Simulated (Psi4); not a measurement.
CF, charge +1, singlet, geometry from GFN2-xTB (a state made from the parent by changing its charge). Base run: Psi4 with HF/6-311G**.

Geometry (Å):
```xyz
2

C      0.0000     0.0000    -0.6802
F      0.0000     0.0000     0.4535
```
Charge +1, spin multiplicity 1.
All else is at Psi4's defaults (density fitting).
Base energy -136.88112 Eh.

The base run was repeated with changes; each row names its change, and settings that it needs were set with it.

| change | ΔE vs base (mEh) | SCF cycles | basis functions |
|---|---|---|---|
| base | 0.000 | 8 | 36 |
| guess = modhuckel | 0.000 | 8 | 36 |
| scf_type = disk_df | 0.000 | 8 | 36 |
| scf_type = mem_df | 0.000 | 8 | 36 |
| diis_max_vecs = 3 | 0.000 | 9 | 36 |
| damping_percentage = 50 | 0.002 | 36 | 36 |
| guess = gwh | 0.000 | 10 | 36 |
| cholesky_tolerance = 1e-6 (with scf_type cd) | -0.080 | 8 | 36 |
| df_basis_scf = def2-universal-jkfit | -0.022 | 8 | 36 |
| df_basis_scf = cc-pvtz-jkfit | 0.000 | 8 | 36 |
| scf_type = dfdirj+cosx | -0.130 | 9 | 36 |
| level_shift = 1.0 | 0.000 | 8 | 36 |
| basis_guess = sto-3g | 0.000 | 7 | 36 |
